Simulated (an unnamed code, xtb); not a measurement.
CH5AlF2Si: which of two isomers lies lower

Structure X: `C[SiH2][Al]([F])[F]`, a singlet. Structure Y: `[F][Al]([F])[CH2][SiH3]`, a singlet. Both are isolated molecules in the gas phase, relaxed with PBE-D3(BJ)/def2-SVP; the shapes shown needn't be the lowest conformers.

X (Å):

```xyz
10

C    -2.6089    1.4766   -0.9102
Al    0.4149   -0.1335    0.2364
F     1.5732   -0.4250    1.4127
F     0.6407   -0.9295   -1.2226
Si   -1.4814    1.3503    0.6093
H    -3.4593    2.1571   -0.7041
H    -3.0157    0.4826   -1.1829
H    -2.0512    1.8696   -1.7832
H    -2.2502    0.8382    1.8027
H    -0.9467    2.7089    0.9912
```

Y (Å):

```xyz
10

C    -1.7808    0.3631    0.2379
Al   -1.5117    1.9112    1.3660
F    -2.5408    3.2288    1.3189
F    -0.2345    2.0097    2.4414
Si   -0.9004    0.4797   -1.4349
H    -1.4093   -0.5385    0.7708
H    -2.8696    0.2356    0.0565
H    -1.3939    1.6850   -2.1909
H    -1.1349   -0.7436   -2.2801
H     0.5822    0.6382   -1.2240
```

Task: Estimate E(Y) − E(X) at the level CCSD(T)/def2-SVP + ΔMP2/def2-TZVPP.

Result: Calculated at CCSD(T)/def2-SVP + ΔMP2/def2-TZVPP: E(Y) − E(X) = −2.4 kcal/mol, so structure Y lies lower.

Level by level:

```json
{"level": "PBE-D3(BJ)/def2-SVP", "geometry": "PBE-D3(BJ)/def2-SVP", "E(Y) − E(X) (kcal/mol)": "+0.6", "departure from the last row (kcal/mol)": "+3.1", "job, with rough time for the two": "optimisation, 94 s"}
{"level": "HF/def2-SVP", "geometry": "PBE-D3(BJ)/def2-SVP", "E(Y) − E(X) (kcal/mol)": "−3.1", "departure from the last row (kcal/mol)": "−0.7", "job, with rough time for the two": "part of the CCSD(T) run"}
{"level": "MP2/def2-SVP", "geometry": "PBE-D3(BJ)/def2-SVP", "E(Y) − E(X) (kcal/mol)": "−4.3", "departure from the last row (kcal/mol)": "−1.8", "job, with rough time for the two": "part of the CCSD(T) run"}
{"level": "CCSD(T)/def2-SVP", "geometry": "PBE-D3(BJ)/def2-SVP", "E(Y) − E(X) (kcal/mol)": "−2.6", "departure from the last row (kcal/mol)": "−0.2", "job, with rough time for the two": "single point"}
{"level": "CCSD(T)/def2-SVP + ΔMP2/def2-TZVPP", "geometry": "PBE-D3(BJ)/def2-SVP", "E(Y) − E(X) (kcal/mol)": "−2.4", "departure from the last row (kcal/mol)": "", "job, with rough time for the two": "single point, 25 s"}
```

As drawn, Y has 1 C–Al, 1 Si–H in place of 1 Al–Si, 1 C–H.

PBE-D3(BJ)/def2-SVP puts the two in the other order. The largest departure from CCSD(T)/def2-SVP + ΔMP2/def2-TZVPP is that of PBE-D3(BJ)/def2-SVP, 3.1 kcal/mol. Levels run at GFN2-xTB geometries aren't shown. The last row adds to CCSD(T) the change of the MP2 difference between the two basis sets, here +0.2 kcal/mol.

With harmonic frequencies from PBE-D3(BJ)/def2-SVP (ideal gas, rigid rotor, one conformer each, 298.15 K, 1 atm): on the last row, ΔE + ΔZPE = −3.8 kcal/mol. A mode under 50 cm⁻¹ makes harmonic enthalpies and free energies unreliable, so none is given.

The correlated steps freeze 13 core orbitals. Programs: unnamed code; the last row on 2 threads of Arm Neoverse V1 on a shared host.

Hardware: 2 threads of Arm Neoverse V1. The machines were shared, so the times are rough. The unnamed code was a development build.
